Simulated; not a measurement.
Program: an electronic-structure code. Geometries: PBE0-D4/def2-TZVP. ΔE: electronic, gas phase. CCSD(T)/CBS adds triple-zeta CCSD(T) − MP2 to the extrapolated MP2 energy (def2 sets, frozen cores). This one scheme is used for every species. DFT in def2-TZVPP. B3LYP here is the variant with VWN-RPA as its local correlation; programs differ in this. Each species was taken in one conformer, which may not be the lowest.

Reaction (ligand exchange at the Si–S bond): `C[Si](O)(F)S` + CH₃OH → `CO[Si](C)(O)F` + H₂S

Question: Is it downhill or uphill in electronic energy at CCSD(T)/CBS, and by how much? (An estimate is asked.)

Answer: Computed: Downhill: ΔE = -14.2 kcal/mol.

Question: What do these levels give: PBE, B3LYP, HF/def2-TZVPP, MP2/def2-TZVPP, CCSD/def2-TZVPP, CCSD/CBS(def2)? (Estimate.)

Answer: The calculation gave: PBE -10.8, B3LYP -14.7, HF/def2-TZVPP -17.9, MP2/def2-TZVPP -14.3, CCSD/def2-TZVPP -15.8, CCSD/CBS(def2) -14.9 kcal/mol.

Largest T1 diagnostic among the species: 0.011.

In def2-TZVPP, CCSD(T) changes the Hartree–Fock value by +2.7 kcal/mol (the triples alone add +0.6 kcal/mol) and MP2 changes it by +3.6 kcal/mol. From PBE to PBE0 (25 % exact exchange), in def2-TZVPP and without D4, ΔE moves by −1.0 kcal/mol.

Wall-clock times of runs on species here: PBE0-D4/def2-TZVP vibrational analysis (3 runs), 2.9 s to 2.2 min each. They ran on 2 to 4 threads of Arm Neoverse V1 (where recorded). Some shared hosts; development build.
